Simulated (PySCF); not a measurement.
Nb(NMe)(OH)3, CH6NNbO3 (singlet state).
SMILES: `C[N]=[Nb]([OH])([OH])[OH]`

The closed-shell ground state was solved at several levels (PySCF, density fitting, gas phase). Isolated species at its PBE0-D3(BJ)/def2-SVP geometry, gas phase. Atoms past krypton carry effective core potentials; spin–orbit coupling is left out.

```csv
level,basis functions,HOMO (eV),LUMO (eV),gap (eV),dipole (D)
PBE0/def2-SVPD,191,-7.16,-0.44,6.72,1.25
wB97X-D/pcSseg-1 (def2-TZVP on Nb),155,-8.90,1.52,10.42,1.30
```

What might PBE0/pcSseg-1 (def2-TZVP on Nb) (155 basis functions) give for the same quantities?

HOMO -7.03 eV, LUMO -0.21 eV, gap 6.82 eV, dipole 1.30 D.

Over all these levels, which gives the widest orbital gap and which the narrowest?

wB97X-D/pcSseg-1 (def2-TZVP on Nb) (range-separated hybrid) has the widest, 10.42 eV, and PBE0/def2-SVPD (global hybrid, 25 % exact exchange) the narrowest, 6.72 eV. Functional and basis both differ between the two, so the spread mixes both effects.

How far do the dipole and the HOMO energy spread over the levels?

The dipole runs from 1.25 to 1.30 D (mean 1.28 D) and the HOMO from -8.90 to -7.03 eV.

Wall times with 12 atoms in the input: wB97X-D/pcSseg-1 Nb:def2-TZVP NMR shielding, 25 s; PBE0/pcSseg-1 Nb:def2-TZVP NMR shielding, 28 s; TDDFT PBE0/def2-SVPD, 1.8 min. They ran on one thread of Arm Neoverse V1. This isn't a like-for-like benchmark. The hosts were shared with other jobs.
